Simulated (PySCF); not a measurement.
The vertical singlet excitations below were computed for one of the candidates. Method: PySCF 2.14.0, density-fitted response routines, TDDFT CAM-B3LYP/def2-SVPD, vertical, gas phase, core orbitals frozen in the response. Geometries: PBE0-D3(BJ)/def2-SVP, one conformer each.

```tsv
state	E (eV)	f
S1	4.38	0.0002
S2	6.90	0.0065
S3	7.71	0.025
S4	8.21	0.062
S5	8.44	0.117
S6	8.65	0.025
S7	8.85	0.052
S8	8.96	0.063
S9	9.03	0.133
S10	9.32	0.0063
```

Question: Which structure fits?
A. `C=C=CC=O`
B. `O=CCB(F)F`
C. `C(C(OC)=O)=C=C`

Answer: B. Its S1 lies at 4.38 eV; the nearest of the others has S1 at 3.78 eV. S1 is HOMO→LUMO (88%), HOMO→LUMO+1 (8%). S1 has the pattern of n→π* at C=O. At the same level the other candidates give, for their lowest levels:
- `C=C=CC=O`: 3.78 eV (f 0.000); 5.08 eV (f 0.000); 5.86 eV (f 0.287); 6.14 eV (f 0.000); 6.79 eV (f 0.222); T1 3.28 eV; HOMO -9.01, LUMO -0.78 eV
- `C=C=CC(=O)OC`: 5.16 eV (f 0.000); 5.58 eV (f 0.000); 6.17 eV (f 0.000); 6.44 eV (f 0.426); 7.24 eV (f 0.043); HOMO -9.42, LUMO -0.10 eV

The values belong to the conformer `[O:1]=[CH:2][CH2:3][B:4]([F:5])[F:6]`: O1–C2–C3–B4 -113°, C2–C3–B4–F5 137°.
Triplets come from the Tamm–Dancoff approximation.

Cost: 3 timed runs behind this (TDDFT CAM-B3LYP/def2-SVPD; inputs of 9 to 13 atoms) took 32 to 71 s of wall time each, on one thread (processor not recorded).
